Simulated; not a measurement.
Reactions of H6N2SSi, SMILES `N[SiH](N)S`.

Gas-phase electronic energies from the program, PBE0-D4/def2-TZVP geometries. CCSD(T)/CBS adds triple-zeta CCSD(T) − MP2 to the extrapolated MP2 energy (def2 sets, frozen cores). This one scheme is used for every species, atoms too. No spin–orbit coupling; open shells (•) take unrestricted orbitals. Spin–orbit coupling would lower the free atoms: a little for S, Si. Bonds to Ga are less sure, by a few kJ/mol each and by 10 to 20 or more in all where they break to atoms, as the def2 sets lack core-valence functions. Scalar relativity is left out up to krypton. One conformer a species, not always the lowest. Close contacts that the SMILES don't draw, and that count in the energies: Ga···S 2.70 Å in `N[SiH](S)[GaH2]`.

Task: Order these by ΔE at CCSD(T)/CBS, lowest first. (An estimate is asked.)
A. `N[SiH](N)S` + H–F → `N[SiH](N)F` + H₂S
B. `N[SiH](N)S` + `[GaH3]` → `N[SiH](S)[GaH2]` + NH₃
C. `N[SiH](N)S` → `[SH]`• + `N[SiH]N`•
D. `N[SiH](N)S` + `[F][Al]1[BH][CH2]1` → `N[SiH](F)S` + `[NH2][Al]1[BH][CH2]1`
E. `N[SiH](N)S` → NH₃ + `N[Si]S`
F. `N[SiH](N)S` + HCl → `N[SiH](S)Cl` + NH₃
G. `N[SiH](N)S` → `N[Si]N` + H₂S
H. `N[SiH](N)S` → 6 H• + 2 N• + S• + Si•

Result: A (-22.0 kcal/mol), F (-10.1 kcal/mol), D (+2.4 kcal/mol), B (+11.2 kcal/mol), E (+43.9 kcal/mol), G (+46.3 kcal/mol), C (+98.6 kcal/mol), H (+805.8 kcal/mol).

Largest T1 diagnostic: 0.014, for `N[Si]S`.

Wall-clock times of runs on species here (2 to 10 atoms): PBE0-D4/def2-TZVP relaxation (16 runs), 0.6 s to 2 min each on 2 to 4 threads, plus one NVIDIA H100 GPU for one of the runs; PBE0-D4/def2-TZVP vibrational analysis (16 runs), 1.2 s to 3.1 min each on 2 to 4 threads, plus one NVIDIA H100 GPU for one of the runs. They ran on various AMD EPYC and Arm Neoverse processors (where recorded). Some hosts and some GPUs were shared, and the program was a development build.
